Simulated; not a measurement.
Reaction (redistribution): `FBSCF` + `C[BH][AlH][F]` → `F[BH][AlH][F]` + `CBSCF`

Program: an electronic-structure code. Geometries: PBE0-D4/def2-TZVP. ΔE: electronic, gas phase. CCSD(T)/CBS adds triple-zeta CCSD(T) − MP2 to the extrapolated MP2 energy (def2 sets, frozen cores). One conformer a species, not always the lowest.

`FBSCF`:

Z-matrix (Å, degrees):
```
C
F 1 1.369
S 1 1.808 2 111.3
H 1 1.090 2 108.8 3 121.3
H 1 1.091 2 108.7 3 -117.8
B 3 1.791 1 102.1 2 88.5
F 6 1.323 3 121.6 1 1.8
H 6 1.193 3 118.6 1 -179.1
```

`C[BH][AlH][F]`:

Cartesian coordinates in Å:
```
C 0.333 0.595 -1.284
B 0.481 0.367 0.247
Al -0.809 -0.816 1.465
F -0.529 -2.452 1.521
H 0.994 -0.192 -1.693
H -0.650 0.424 -1.726
H 0.750 1.537 -1.649
H 1.455 0.856 0.761
H -2.025 -0.319 2.358
```

`F[BH][AlH][F]`:

```xyz
6

F     1.862    1.014   -0.207
B     0.543    1.000   -0.065
Al   -0.501   -0.885    0.127
F    -1.311   -1.415   -1.217
H     0.025    2.090   -0.051
H    -0.618   -1.805    1.412
```

`CBSCF`:

Cartesian coordinates in Å:
```
C 0.228 1.480 -1.490
B -0.118 0.273 -0.570
S 0.484 0.216 1.103
C -0.131 -1.368 1.707
F 0.785 -2.368 1.506
H -0.692 1.929 -1.878
H 0.828 2.263 -1.022
H 0.768 1.115 -2.372
H -0.795 -0.640 -0.946
H -0.306 -1.275 2.781
H -1.051 -1.624 1.182
```

```tsv
species	HF/CBS(def2) energy (Eh)
`FBSCF`	-660.92935
`C[BH][AlH][F]`	-406.95984
`F[BH][AlH][F]`	-466.87152
`CBSCF`	-601.02060
```

Task: Work out ΔE.

Result: ΔE = (-466.87152) + (-601.02060) − (-660.92935) − (-406.95984) = -0.00293 Eh = -1.8 kcal/mol. CCSD(T)/CBS gives -2.5 kcal/mol.

Largest T1 diagnostic among the species: 0.014.

In def2-TZVPP, CCSD(T) changes the Hartree–Fock value by −0.7 kcal/mol (the triples alone add −0.2 kcal/mol) and MP2 changes it by −0.9 kcal/mol.

Wall-clock times of runs on species here (6 to 11 atoms): PBE0-D4/def2-TZVPP single point (4 runs), 1.6 to 3.8 s each on 2 to 4 threads; PBE0-D4/def2-TZVP relaxation (4 runs), 34 to 91 s each on 2 to 4 threads; PBE0-D4/def2-TZVP vibrational analysis (3 runs), 47 s to 2.3 min each on 2 threads; CCSD(T)/def2-TZVPP single point (4 runs), 26 s to 2.6 min each on 2 to 4 threads. They ran on Arm Neoverse V1 or Arm Neoverse V2. The hosts were shared, and the program was a development build.
